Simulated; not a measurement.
Consider the formal exchange of groups at the Se–C bond: `[OH][AlH][CH2][SeH]` + `O[SiH](O)O` → `O[Si](O)(O)[SeH]` + `[CH3][AlH][OH]`.

Calculated with an electronic-structure code (gas phase, PBE0-D4/def2-TZVP geometries, no zero-point term in ΔE). CBS: MP2 limit from def2 TZ/QZ plus the TZ coupled-cluster correction, frozen cores. Functionals use def2-TZVPP. For Se outer-core shells are correlated without core-valence functions, which leaves a few kJ/mol of doubt a bond. Scalar relativity is left out up to krypton. One conformer a species, not always the lowest. Close contacts that the SMILES don't draw, and that count in the energies: Se···Al 2.72 Å in `[OH][AlH][CH2][SeH]`.

| level | ΔE (kJ/mol) |
| --- | --- |
| CAM-B3LYP-D4 | -105.7 |
| HF/def2-SVP | -106.6 |

(1) What does CCSD(T)/CBS give? (Estimate.)

Largest T1 diagnostic among the species: 0.011.

## Answers

(1) The program gave: -99.8 kJ/mol. The listed levels differ from it by -5.9, -6.8 kJ/mol.

From BLYP to BHLYP (50 % exact exchange), in def2-TZVPP and without D4, ΔE moves by −5.3 kJ/mol. In def2-TZVPP, CCSD(T) changes the Hartree–Fock value by +9.1 kJ/mol (the triples alone add +1.9 kJ/mol) and MP2 changes it by +6.5 kJ/mol. Leaving LDA and LC-ωPBE aside and taking each functional with its dispersion term where it has one, the values, not all of them listed here, spread over 7.0 kJ/mol, from B97M-V to B2PLYP.

CCSD(T)/CBS has its own doubt, a few kJ/mol and more with outer-core shells, so smaller differences from it don't rank the levels.

Wall-clock times of runs on species here (8 to 9 atoms): LC-wPBE/def2-TZVPP single point (2 runs), 2.5 to 3.2 s each; CCSD(T)/def2-SVP single point (4 runs), 1.9 to 9 s each; B97M-V/def2-TZVPP single point (4 runs), 5.5 to 10 s each; PBE0-D4/def2-TZVP vibrational analysis (4 runs), 90 s to 2.5 min each. They ran on 2 to 4 threads of Arm Neoverse V1 (where recorded). Some hosts were shared, and the program was a development build.
